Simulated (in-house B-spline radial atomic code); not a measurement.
Ionisation energies along the 4-electron series, configuration [He] 2s2, as differences of self-consistent energies. Dirac energy differences include first-order Breit, QED and recoil terms. NIST's values go from ground level to ground level; the uncertainty of those that are theory runs from under 0.1 % in few-electron ions to several per cent in heavy many-electron ones. Computed with a B-spline radial code for spherical atoms: Dirac-Hartree-Fock, average of the configuration, finite nuclei.

For ions that NIST doesn't list, the configuration is carried over from the isoelectronic series.

```tsv
ion	configuration after	ionisation energy (eV)	IE/(q+1)² (eV)	-ε less Coulomb ΔSCF (eV)	Breit and QED recoil part (eV)	tabulated value (eV)	computed minus tabulated (eV)
Lr99+	[He] 2s1	43158.5	4.3159	0.51687	-142.26	43200	-41
Rf100+	[He] 2s1	44278.7	4.3406	0.52588	-148.24	44300	-21
Db101+	[He] 2s1	45425.7	4.3662	0.5353	-154.48	45400	26
Sg102+	[He] 2s1	46600.4	4.3925	0.54517	-160.99	46600	0
Bh103+	[He] 2s1	47803.8	4.4197	0.55549	-167.79	47800	4
Hs104+	[He] 2s1	49037.7	4.4479	0.56634	-174.78	49000	38
Mt105+	[He] 2s1	50299.8	4.4767	0.57761	-182.04	50300	0
Ds106+	[He] 2s1	51594.5	4.5065	0.58946	-189.75	51600	-6
```

Cost: 16 timed runs behind this took 0.07 to 0.45 s of wall time each (median 0.2 s), on one thread (processor not recorded).
